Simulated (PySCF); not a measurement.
Vertical excitation energies

Compound: C₂H₆GeSi.
InChI=1S/C2H6GeSi/c1-2-3-4/h1H,3H2,4H3

Computed with TDDFT CAM-B3LYP/def2-SVPD, vertical, gas phase, core orbitals frozen in the response in PySCF. Geometry: PBE0-D3(BJ)/def2-SVP; no solvent, vibrations or thermal averaging. Relativistic effects, spin–orbit coupling among them, are left out although an element past zinc is present.

Question: Predict the UV-vis stick spectrum at this level.

Answer: 

```json
{"state": "S1", "E (eV)": "6.03", "λ (nm)": "205.5", "f": "0.0007", "main configurations (H = HOMO, L = LUMO)": "H→L+2 (46%), H-1→L+1 (15%), H-2→L+2 (8%)"}
{"state": "S2", "E (eV)": "6.28", "λ (nm)": "197.5", "f": "0.019", "main configurations (H = HOMO, L = LUMO)": "H-1→L+2 (33%), H→L+1 (27%), H→L+3 (10%)"}
{"state": "S3", "E (eV)": "6.30", "λ (nm)": "196.8", "f": "0.0022", "main configurations (H = HOMO, L = LUMO)": "H-1→L+1 (34%), H→L+2 (21%), H-1→L+3 (10%)"}
{"state": "S4", "E (eV)": "7.10", "λ (nm)": "174.6", "f": "0.052", "main configurations (H = HOMO, L = LUMO)": "H→L (71%), H→L+1 (14%)"}
{"state": "S5", "E (eV)": "7.30", "λ (nm)": "169.8", "f": "0.0076", "main configurations (H = HOMO, L = LUMO)": "H→L+3 (68%), H→L+1 (10%)"}
{"state": "S6", "E (eV)": "7.50", "λ (nm)": "165.3", "f": "0.024", "main configurations (H = HOMO, L = LUMO)": "H→L+4 (45%), H→L+2 (19%), H-2→L+2 (15%)"}
{"state": "S7", "E (eV)": "7.52", "λ (nm)": "165.0", "f": "0.0005", "main configurations (H = HOMO, L = LUMO)": "H-1→L (66%), H-1→L+1 (12%)"}
{"state": "S8", "E (eV)": "7.64", "λ (nm)": "162.2", "f": "0.511", "main configurations (H = HOMO, L = LUMO)": "H→L+1 (38%), H→L (17%), H-2→L+1 (16%)"}
{"state": "S9", "E (eV)": "8.00", "λ (nm)": "155.0", "f": "0.0006", "main configurations (H = HOMO, L = LUMO)": "H-1→L+3 (64%), H-1→L+5 (10%), H-1→L+1 (9%)"}
{"state": "S10", "E (eV)": "8.07", "λ (nm)": "153.6", "f": "0.032", "main configurations (H = HOMO, L = LUMO)": "H→L+6 (68%)"}
```

Triplets (Tamm–Dancoff): T1 4.97 eV, H-1→L+2 (28%), H→L+1 (20%); T2 5.44 eV, H-1→L+2 (36%), H→L+1 (17%), H-1→L+4 (9%); T3 5.44 eV, H→L+2 (34%), H-1→L+1 (18%).

The lowest singlet comes at 205 nm (582 kJ/mol) in the ultraviolet; it is very weak; its leading configuration is HOMO→LUMO+2 (46%). The strongest level in the table is S8 at 7.64 eV (162 nm, f = 0.511). Löwdin shares by element: HOMO carbon 51%, silicon 17%, germanium 17% (atoms not listed hold the other 16%); LUMO germanium 31%, silicon 20%, carbon 9% or more, hydrogen 8% or more (atoms not listed hold the other 32%). Orbital energies (eV): HOMO-3 -11.08, HOMO-2 -10.40, HOMO-1 -9.47, HOMO -9.06, LUMO 0.80, LUMO+1 0.88, LUMO+2 1.09. Of the 10 states listed, 5 reach f = 0.01 and none stays under 0.0005. The oscillator strengths of these states sum to 0.650; summed over the whole spectrum of an exact calculation they would give the number of electrons, 64 (Thomas–Reiche–Kuhn). No computed singlet lies in the visible range (380 to 750 nm); the lowest, at 205 nm, stands 2.77 eV above its violet end (3.26 eV). The vertical ionisation energy (ΔSCF) is 9.86 eV, 1.79 eV above S10. The window holds the lowest 10 singlets.

The TDDFT CAM-B3LYP/def2-SVPD run behind this (10 atoms in its input) took 31 s (wall time) on one thread (processor not recorded).
